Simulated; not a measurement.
All-electron atom: Tm4+ in [Xe] 4f11 (the NIST ground configuration). Calculated with a radial shooting solver on a logarithmic mesh with Libxc functionals: scalar-relativistic Kohn-Sham, PBE, spin-polarised, spherical densities, point nucleus; open shells are filled with parallel spins first (spin-orbit coupling, left out, can overturn this in heavy ions).

Unscreened Slater integrals over Kohn-Sham orbitals (cm^-1). They are taken over the spin-up orbitals. Empty in this configuration: 5d.

F0(4f,4f): 287190
F2(4f,4f): 136980
F4(4f,4f): 86028
F6(4f,4f): 61914
F0(4f,5p): 175800
F2(4f,5p): 58931
G2(4f,5p): 28436
G4(4f,5p): 22458
F0(4f,5s): 196480
G3(4f,5s): 34097
F0(4f,5d): 135700
F2(4f,5d): 34561
F4(4f,5d): 16894
G1(4f,5d): 15027
G3(4f,5d): 12702
G5(4f,5d): 9807.1
F0(5p,5p): 145540
F2(5p,5p): 78854
F0(5p,5s): 155040
G1(5p,5s): 104050
F0(5p,5d): 121380
F2(5p,5d): 60446
G1(5p,5d): 71885
G3(5p,5d): 44665
F0(5s,5s): 167340
F0(5s,5d): 126120
G2(5s,5d): 46500
F0(5d,5d): 107170
F2(5d,5d): 56913
F4(5d,5d): 37981

Derived for the open shells (J is the average intra-shell exchange parameter used in DFT+U). 4f: F4/F2 = 0.628, F6/F2 = 0.452, J = (286 F2 + 195 F4 + 250 F6)/6435 = 11100 cm^-1.

Time and hardware: the calculation behind this needed 0.29 s (wall time) on one thread of Arm Neoverse V2. The host was shared with other jobs.
